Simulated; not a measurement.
Basis-set extrapolation for C₂H₅BOS (`C=CSBO`) (PBE0-D4/def2-TZVP geometry, frozen core, the Gaussian-basis code of the program). Multiplicity 1, RHF reference.

|  | def2-TZVPP | def2-QZVPP |
| --- | --- | --- |
| HF | -575.857053 | -575.876467 |
| MP2 correlation | -0.836894 | -0.899255 |
| CCSD(T) correlation | -0.916126 | not run |

Energies in hartree. Use E(X) = E(∞) + A·exp(−7.88·√X) for Hartree–Fock and E(X) = E(∞) + B·X^(−2.97) for correlation, with X = 3 and 4, and add CCSD(T) minus MP2 of the smaller set to the MP2 limit.

Question: What is the CCSD(T) energy at the basis-set limit?

Answer: HF limit: -575.876467 + (-0.019414) × 0.13774 = -575.87914. MP2 limit: -0.899255 + (-0.062361) × 0.74074 = -0.94545. Higher-order term: -0.916126 − (-0.836894) = -0.07923. Total: -576.90382 hartree, 343.0 kJ/mol below CCSD(T)/def2-TZVPP.

Wall times of runs on this molecule (10 atoms): PBE0-D4/def2-TZVPP single point, 2.6 s; CCSD(T)/def2-TZVPP single point, 1.9 min. They ran on 4 threads of Arm Neoverse V1. The hosts were shared with other jobs. The program was a development build.
